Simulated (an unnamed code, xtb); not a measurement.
# Two isomers of C3H12B2N2

Structure a: `CBNB(C)NC`, a singlet. Structure b: `BNB(N)C(C)C`, a singlet. Both are isolated molecules in the gas phase, relaxed with PBE-D3(BJ)/def2-SVP; each stands in its lowest conformer found.

Runs give these differences E(b) − E(a): GFN2-xTB −1.7 kcal/mol; HF/STO-3G +9.6 kcal/mol (at GFN2-xTB geometries); r2SCAN-D4/def2-SVP +7.8 kcal/mol (at GFN2-xTB geometries).

Q: Estimate which is lower in electronic energy at CCSD(T)/def2-SVP + ΔMP2/def2-TZVPP, and by roughly how much.

A: The CCSD(T)/def2-SVP + ΔMP2/def2-TZVPP calculation puts structure a lower, by 4.1 kcal/mol.

Level by level:

```
                             level             geometry  E(b) − E(a) (kcal/mol)  departure from the last row (kcal/mol)  job, with rough time for the two
                          GFN2-xTB             GFN2-xTB                      −1.7                                    −5.8                      optimisation
                         HF/STO-3G             GFN2-xTB                      +9.6                                    +5.5              single point, 0.38 s
                r2SCAN-D4/def2-SVP             GFN2-xTB                      +7.8                                    +3.6               single point, 4.7 s
               PBE-D3(BJ)/def2-SVP  PBE-D3(BJ)/def2-SVP                      +7.0                                    +2.9                optimisation, 39 s
                       HF/def2-SVP  PBE-D3(BJ)/def2-SVP                      +6.9                                    +2.8           part of the CCSD(T) run
                      MP2/def2-SVP  PBE-D3(BJ)/def2-SVP                      +3.9                                    −0.2           part of the CCSD(T) run
                  CCSD(T)/def2-SVP  PBE-D3(BJ)/def2-SVP                      +4.3                                    +0.2                      single point
CCSD(T)/def2-SVP + ΔMP2/def2-TZVPP  PBE-D3(BJ)/def2-SVP                      +4.1                                                     single point, 2.2 min
```

As drawn, b has 2 C–C, 1 B–H, 1 N–H in place of 1 C–B, 1 C–N, 2 C–H.

GFN2-xTB puts the two in the other order. The largest departure from CCSD(T)/def2-SVP + ΔMP2/def2-TZVPP is that of GFN2-xTB, 5.8 kcal/mol. The last row adds to CCSD(T) the change of the MP2 difference between the two basis sets, here −0.2 kcal/mol.

With thermal terms from frequencies at re-optimised GFN2-xTB minima (ideal gas, soft modes damped towards free rotors, one conformer each, 298.15 K, 1 atm): on the last row, ΔE + ΔZPE = +4.6, ΔH = +4.0, ΔG = +6.0 kcal/mol.

The correlated steps freeze 7 core orbitals. Programs: unnamed code, xtb 6.7.1; the last row on 4 threads of Arm Neoverse V1 on a shared host.

Wall times with 19 atoms in the input: unnamed code (10 runs), 0.18 to 55 s each. They ran on 4 threads of Arm Neoverse V1. The machines were shared, so the times are rough. The unnamed code was a development build.
